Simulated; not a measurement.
Starting geometry of a relaxation: C7H7 (charge +1) (intended: SMILES [CH+]1C=CC=CC=C1), flat, all ring bonds of one length.

```xyz
14

C      1.6465     0.0000     0.0000
C      1.0266     1.2873     0.0000
C     -0.3664     1.6052     0.0000
C     -1.4835     0.7144     0.0000
C     -1.4835    -0.7144     0.0000
C     -0.3664    -1.6052     0.0000
C      1.0266    -1.2873     0.0000
H      2.7303     0.0000     0.0000
H      1.7023     2.1347     0.0000
H     -0.6076     2.6619     0.0000
H     -2.4599     1.1846     0.0000
H     -2.4599    -1.1846     0.0000
H     -0.6076    -2.6619     0.0000
H      1.7023    -2.1347     0.0000
```
Charge +1, spin multiplicity 1.

**Question.** Does this structure survive relaxation with PBE0-D3(BJ)/def2-TZVP, restricted as run, and what comes out?

**Answer.** After 5 energy evaluations the energy has fallen by 6.07 kcal/mol and the intended bonds are there. The end point (D7h): minimum.

Final geometry:
Bond lengths (Å): C1–C2 1.389, C1–C7 1.389, C1–H8 1.086, C2–C3 1.389, C2–H9 1.086, C3–C4 1.389, C3–H10 1.086, C4–C5 1.389, C4–H11 1.086, C5–C6 1.389, C5–H12 1.086, C6–C7 1.389, C6–H13 1.086, C7–H14 1.086; angles (°): C2–C1–C7 128.6, C2–C1–H8 115.7, C7–C1–H8 115.7, C1–C2–C3 128.6, C1–C2–H9 115.7, C3–C2–H9 115.7, C2–C3–C4 128.6, C2–C3–H10 115.7, C4–C3–H10 115.7, C3–C4–C5 128.6, C3–C4–H11 115.7, C5–C4–H11 115.7, C4–C5–C6 128.6, C4–C5–H12 115.7, C6–C5–H12 115.7, C5–C6–C7 128.6, C5–C6–H13 115.7, C7–C6–H13 115.7, C1–C7–C6 128.6, C1–C7–H14 115.7, C6–C7–H14 115.7.

Bonds are judged by distance (1.2 times the sum of covalent radii, 1.32 for bridging hydrogen, 1.5 where pieces are held stiffly; atoms across a flat four-ring of two O, N, S or halogen bridges, and doubly bridged s-block atoms, are not joined).
